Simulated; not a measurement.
Values are calculated unless marked as measured or tabulated.
Cf, configuration [Rn] 5f10 7s2 (the NIST ground configuration).

Code: a radial shooting solver on a logarithmic mesh with Libxc functionals. Model: Dirac Kohn-Sham, PBE, spin-unpolarised, spherical densities, point nucleus; open shells are shared between the two j in proportion to 2j + 1.

Energy parts (eV):
part                       energy
total                  -900946.43
kinetic                1150938.79
electron-nucleus      -2370050.22
Hartree                 332854.76
exchange-correlation    -14689.76

Orbitals (lengths in bohr, moments of r in powers of bohr):
orbital     occ.  eigenvalue (eV)       <r^4>  small-component weight
1s1/2          2        -135453.7   1.380e-07                1.49e-01
2s1/2          2        -25921.15  0.00001811                3.55e-02
2p1/2          2        -25030.74  0.00001017                3.56e-02
2p3/2          4        -19757.39  0.00002157                2.92e-02
3s1/2          2        -6671.563   0.0006438                1.23e-02
3p1/2          2        -6269.420   0.0005405                1.22e-02
3p3/2          4        -5034.026   0.0009326                1.03e-02
3d3/2          4        -4418.881   0.0005802                1.02e-02
3d5/2          6        -4178.305   0.0006750                9.79e-03
4s1/2          2        -1760.099     0.01266                4.56e-03
4p1/2          2        -1576.074     0.01271                4.45e-03
4p3/2          4        -1243.827     0.02065                3.73e-03
4d3/2          4        -957.8091     0.02086                3.52e-03
4d5/2          6        -898.2871     0.02374                3.35e-03
4f5/2          6        -521.4924     0.02275                3.01e-03
4f7/2          8        -505.1807     0.02419                2.94e-03
5s1/2          2        -400.3486      0.2112                1.56e-03
5p1/2          2        -325.7267      0.2467                1.45e-03
5p3/2          4        -241.3436      0.4063                1.19e-03
5d3/2          4        -133.3152      0.6413                9.73e-04
5d5/2          6        -120.7974      0.7435                9.14e-04
5f5/2    4.28571          -4.8503       8.029                4.58e-04
5f7/2    5.71429          -3.2380       11.10                4.31e-04
6s1/2          2         -55.9772       5.255                3.74e-04
6p1/2          2         -34.1415       8.775                2.96e-04
6p3/2          4         -21.2332       18.52                2.05e-04
7s1/2          2          -3.9903       503.8                3.54e-05

The highest occupied level is 5f7/2 at -3.238 eV. The density falls to 0.001 e/bohr^3 at r = 5.08 bohr. Summed over all electrons, <r^2> = 91.14 bohr^2, which gives a Langevin (diamagnetic) susceptibility term of -72.2 x 10^-6 cm^3/mol. For comparison, the ionisation energy in NIST's Atomic Spectra Database is 6.282 eV (measured). In exact Kohn-Sham theory the highest level is minus the ionisation energy, but local and semilocal functionals leave it too shallow, through self-interaction and a potential that decays too fast; potentials with the right tail come closer.

Beside tabulated values, note that spin-unpolarised runs miss the spin-polarisation part of the exchange energy of open shells.

The calculation behind this took 0.22 s on one thread (processor not recorded).
